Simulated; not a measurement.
All-electron atom: Es3+ in [Rn] 5f10.

All-electron calculation, scalar-relativistic Kohn-Sham, r2SCAN, spin-polarised, spherical densities, finite nucleus; open shells are filled with parallel spins first (spin-orbit coupling, left out, can overturn this in heavy ions); meta-GGA in the generalised Kohn-Sham scheme; Fermi nuclear charge, rms radius 5.85 fm (estimated from 0.836 A^(1/3) + 0.57 fm). Program: a radial shooting solver on a logarithmic mesh with Libxc functionals.

Energy parts (eV):
part                       energy
total                  -919663.48
kinetic                1117690.20
electron-nucleus      -2358601.80
Hartree                 335926.33
exchange-correlation    -14678.22

Orbitals (lengths in bohr, moments of r in powers of bohr):
orbital  occ.  eigenvalue (eV)   <1/r>
1s up       1        -139166.3   140.8
1s down     1        -139166.3   140.8
2s up       1        -26845.08   33.28
2s down     1        -26845.08   33.28
2p up       3        -21682.04   26.56
2p down     3        -21682.03   26.56
3s up       1        -6972.827   12.18
3s down     1        -6972.005   12.18
3p up       3        -5559.523   10.32
3p down     3        -5558.646   10.32
3d up       5        -4465.647   9.471
3d down     5        -4464.976   9.472
4s up       1        -1880.887   5.332
4s down     1        -1880.518   5.330
4p up       3        -1419.277   4.601
4p down     3        -1419.061   4.599
4d up       5        -1000.483   4.147
4d down     5        -1000.198   4.147
4f up       7        -575.0900   3.804
4f down     7        -574.4294   3.804
5s up       1        -455.1178   2.444
5s down     1        -452.9207   2.452
5p up       3        -308.8081   2.085
5p down     3        -305.7739   2.093
5d up       5        -165.9957   1.756
5d down     5        -162.4204   1.761
5f up       7         -35.2675   1.225
5f down     3         -31.9682   1.208
6s up       1         -89.3546   1.053
6s down     1         -86.7323   1.040
6p up       3         -53.7859  0.8285
6p down     3         -52.1377  0.8145

The highest occupied level is 5f down at -31.968 eV. Spin moment in Bohr magnetons: 4.

The run behind this took 0.39 s (wall time) on one thread (processor not recorded).
